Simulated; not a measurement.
Reactions of CH6BFSSi, SMILES `BSC(F)[SiH3]`.

Calculated with an electronic-structure code (gas phase, PBE0-D4/def2-TZVP geometries, no zero-point term in ΔE). CCSD(T)/CBS adds triple-zeta CCSD(T) − MP2 to the extrapolated MP2 energy (def2 sets, frozen cores). This one scheme is used for every species. DFT in def2-TZVPP. B3LYP here is the variant with VWN-RPA as its local correlation; programs differ in this. For Br outer-core shells are correlated without core-valence functions, which leaves a few kJ/mol of doubt a bond. Scalar relativity is left out up to krypton. One conformer a species, not always the lowest.

```
                                                                             reaction  PBE0-D4 (eV)  MP2/CBS(def2) (eV)  B3LYP-D4 (eV)  CCSD/CBS(def2) (eV)  CCSD(T)/CBS(def2) (eV)
                                    `BSC(F)[SiH3]` + `CCBr` → `BCCBr` + `FC([SiH3])S`          1.01                1.00           1.00                 0.95                    0.98
                      `BSC(F)[SiH3]` + `FC1N[SiH2]1` → `BN1[SiH2]C1F` + `FC([SiH3])S`         -0.35               -0.38          -0.43                -0.41                   -0.38
              `BSC(F)[SiH3]` + `N[SiH]([SiH3])S` → `BN[SiH]([SiH3])S` + `FC([SiH3])S`         -0.49               -0.50          -0.53                -0.52                   -0.51
                        `BSC(F)[SiH3]` + `B1N[SiH2]1` → `BN1B[SiH2]1` + `FC([SiH3])S`          0.11                0.07           0.03                 0.03                    0.07
`BSC(F)[SiH3]` + `[SiH3][SiH2]N[SiH2]Cl` → `BN([SiH2][SiH3])[SiH2]Cl` + `FC([SiH3])S`         -0.24               -0.29          -0.30                -0.30                   -0.29
                                    `BSC(F)[SiH3]` + `BNC` → `BN(B)C` + `FC([SiH3])S`          0.05               -0.03           0.00                -0.05                   -0.03
                                    `BSC(F)[SiH3]` + `NC=O` → `O=CNC(F)[SiH3]` + `BS`         -0.03                0.01          -0.04                -0.05                   -0.03
```

Largest T1 diagnostic: 0.016, for `NC=O`.

Wall-clock times of runs on species here (5 to 15 atoms): PBE0-D4/def2-TZVPP single point (17 runs), 0.3 to 8 s each on 2 to 4 threads, plus one NVIDIA H100 GPU for one of the runs; B3LYP-D4/def2-TZVPP single point (17 runs), 0.4 to 12 s each on 2 to 4 threads, plus one NVIDIA H100 GPU for one of the runs; CCSD(T)/def2-TZVPP single point (17 runs), 1.5 s to 8.8 min each on 2 to 4 threads, plus one NVIDIA H100 GPU for 2 of the runs; PBE0-D4/def2-TZVP vibrational analysis (12 runs), 7 s to 6.3 min each on 2 to 4 threads. They ran on various AMD EPYC, Arm Neoverse and Intel Xeon processors (where recorded). Some hosts and some GPUs were shared with other jobs. The program was a development build.
